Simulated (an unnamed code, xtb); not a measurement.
**CH10Ge2Si: which of two isomers lies lower**

We compare a, `[CH3][GeH2][GeH2][SiH3]`, a singlet, with b, `C[SiH2][GeH2][GeH3]`, a singlet. Both are isolated molecules in the gas phase, relaxed with B3LYP-D3(BJ)/def2-SVP; each stands in its lowest conformer found.

Quicker runs give these differences E(b) − E(a): GFN2-xTB +0.053 eV; HF/STO-3G −0.126 eV (at GFN2-xTB geometries); r2SCAN-D4/def2-SVP −0.120 eV (at GFN2-xTB geometries).

Q: Estimate which is lower in electronic energy at CCSD(T)/def2-SVP + ΔMP2/def2-TZVPP, and by roughly how much.

A: The CCSD(T)/def2-SVP + ΔMP2/def2-TZVPP calculation puts structure b lower, by 0.079 eV.

Level by level:

```tsv
level	geometry	E(b) − E(a) (eV)	departure from the last row (eV)	job, with rough time for the two
GFN2-xTB	GFN2-xTB	+0.053	+0.131	optimisation
HF/STO-3G	GFN2-xTB	−0.126	−0.047	single point, 0.52 s
r2SCAN-D4/def2-SVP	GFN2-xTB	−0.120	−0.042	single point, 4.3 s
B3LYP-D3(BJ)/def2-SVP	B3LYP-D3(BJ)/def2-SVP	−0.116	−0.037	optimisation, 54 s
HF/def2-SVP	B3LYP-D3(BJ)/def2-SVP	−0.127	−0.049	part of the CCSD(T) run
MP2/def2-SVP	B3LYP-D3(BJ)/def2-SVP	−0.103	−0.024	part of the CCSD(T) run
CCSD(T)/def2-SVP	B3LYP-D3(BJ)/def2-SVP	−0.106	−0.028	single point
CCSD(T)/def2-SVP + ΔMP2/def2-TZVPP	B3LYP-D3(BJ)/def2-SVP	−0.079		single point, 72 s
```

As drawn, b has 1 C–Si, 1 Ge–H in place of 1 C–Ge, 1 Si–H.

GFN2-xTB puts the two in the other order. The largest departure from CCSD(T)/def2-SVP + ΔMP2/def2-TZVPP is that of GFN2-xTB, 0.131 eV. A small imaginary or near-zero mode remains, so no thermal terms are given. The last row adds to CCSD(T) the change of the MP2 difference between the two basis sets, here +0.028 eV.

The correlated steps freeze 24 core orbitals; the filled d shell of Ge is correlated, in a basis made for valence electrons. Run with the unnamed code, xtb 6.7.1; the last row on 4 threads of Arm Neoverse V2 on a shared host.
